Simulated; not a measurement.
A set of 12 reactions (hydrolysis), with CCSD(T)/CBS values in kJ/mol:

| reaction | ΔE |
| --- | --- |
| `OC(F)([SiH3])[SeH]` + H₂O → `OC(O)(F)[SiH3]` + H₂Se | -10.0 |
| `C[SiH](F)[ZnH]` + H₂O → `C[SiH](O)F` + `[ZnH2]` | -107.5 |
| `CBBF` + H₂O → `OBF` + `BC` | -173.5 |
| `C=CCSC(F)(F)F` + H₂O → `C=CCO` + `FC(F)(F)S` | 54.5 |
| `[F][Zn][CH2]BCl` + H₂O → `O[CH2][Zn][F]` + `BCl` | 173.9 |
| `N#CC1CC1` + H₂O → `OC1CC1` + `C#N` | 84.4 |
| `NCBCl` + H₂O → `OCBCl` + NH₃ | 16.3 |
| `CNCS[SiH3]` + H₂O → `CNCO` + `[SiH3]S` | 28.7 |
| `CNCS[SiH3]` + H₂O → `OCS[SiH3]` + CH₃NH₂ | 36.9 |
| `[NH2][AlH][CH2][SiH2]Cl` + H₂O → `[NH2][AlH][OH]` + `C[SiH2]Cl` | -116.3 |
| `CCC[S][AlH2]` + H₂O → `CCO` + `C[S][AlH2]` | 55.7 |
| `C#COC(C)O` + H₂O → `CC(O)O` + `C#CO` | 9.5 |

Isolated molecules relaxed with PBE0-D4/def2-TZVP; ΔE leaves out vibrations. CCSD(T)/CBS is the MP2 limit (def2-TZVPP, def2-QZVPP) plus CCSD(T) − MP2 in def2-TZVPP, frozen cores. This one scheme is used for every species. DFT in def2-TZVPP. B3LYP here is the variant with VWN-RPA as its local correlation; programs differ in this. For Se outer-core shells are correlated without core-valence functions, which leaves a few kJ/mol of doubt a bond. Scalar relativity is left out up to krypton. Each species was taken in one conformer, which may not be the lowest.

Problem. Give the mean, mean absolute and largest difference (level minus CCSD(T)/CBS, kJ/mol) for: PBE-D4, r2SCAN-D4, PBE0-D4, B3LYP-D4, ωB97X-V, PBE, r2SCAN, PBE0, MP2/def2-TZVPP, CCSD(T)/def2-TZVPP, HF/def2-QZVPP, SCS-MP2/def2-QZVPP, HF/CBS(def2), CCSD/CBS(def2). (Estimate.)

Solution. The program gave:
```csv
level,mean,mean absolute,largest
PBE-D4,-1.4,6.4,15.5
r2SCAN-D4,-5.7,5.7,-10.6
PBE0-D4,-1.9,5.1,8.7
B3LYP-D4,-6.2,6.2,-16.4
ωB97X-V,-8.4,8.4,-15.0
PBE,-5.7,9.1,-18.6
r2SCAN,-7.0,7.0,-12.6
PBE0,-5.9,7.5,-13.4
MP2/def2-TZVPP,0.5,4.6,-10.8
CCSD(T)/def2-TZVPP,-4.5,4.5,-7.7
HF/def2-QZVPP,-20.2,20.2,-35.9
SCS-MP2/def2-QZVPP,-2.5,2.9,-9.3
HF/CBS(def2),-20.1,20.1,-35.8
CCSD/CBS(def2),-2.4,2.4,-5.0
```

The largest T1 diagnostic in the set is 0.016, for `[ZnH2]` (customary mark 0.02).

CCSD(T)/CBS is a level of theory with its own doubt, and the functionals carry their triple-zeta basis error, so these figures describe this set and don't rank the functionals.

Wall times of runs on species here (3 to 14 atoms): PBE-D4/def2-TZVPP single point (36 runs), 0.25 to 3.9 s each on 2 to 4 threads, plus one NVIDIA H100 GPU for one of the runs; r2SCAN-D4/def2-TZVPP single point (36 runs), 0.45 to 7.5 s each on 2 to 4 threads, plus one NVIDIA H100 GPU for one of the runs; PBE0-D4/def2-TZVP relaxation (36 runs), 0.8 to 66 s each on 2 to 4 threads, plus one NVIDIA H100 GPU for one of the runs; PBE0-D4/def2-TZVP vibrational analysis (29 runs), 0.8 s to 6.3 min each on 2 to 4 threads. They ran on various AMD EPYC, Arm Neoverse and Intel Xeon processors (where recorded). Some hosts and some GPUs were shared, and the program was a development build.
